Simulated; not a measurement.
Values are calculated unless marked as measured or tabulated.
Coulomb parameter of the 6d shell of neutral dubnium in the model configuration [Rn] 5f14 6d2 7s2 7p1, as a second difference U = [E(n + 0.25) + E(n - 0.25) - 2 E(n)] / (0.25)^2 with all orbitals relaxed. "Bare": the charge of the atom changes with n. "Screened": the 7p shell takes up the change at fixed total charge, which measures U(6d,6d) + U(7p,7p) - 2 U(6d,7p). Code: a radial shooting solver on a logarithmic mesh with Libxc functionals. Model: Dirac Kohn-Sham, PBE, spin-unpolarised, spherical densities, point nucleus; open shells are shared between the two j in proportion to 2j + 1.

start: configuration [Rn] 5f14 6d2 7s2 7p1; E - E(n) (eV) 0.000
bare +0.25: configuration [Rn] 5f14 6d2.25 7s2 7p1; E - E(n) (eV) -1.038
bare -0.25: configuration [Rn] 5f14 6d1.75 7s2 7p1; E - E(n) (eV) 1.477
screened +0.25: configuration [Rn] 5f14 6d2.25 7s2 7p0.75; E - E(n) (eV) -0.642
screened -0.25: configuration [Rn] 5f14 6d1.75 7s2 7p1.25; E - E(n) (eV) 0.717

U(bare) = 7.024 eV, U(screened by 7p) = 1.205 eV. The step up makes a negative ion, whose loosely bound charge lowers the bare value.

Run times: 5 timed runs behind this needed 0.2 to 0.21 s of wall time each (median 0.21 s), on one thread (processor not recorded).
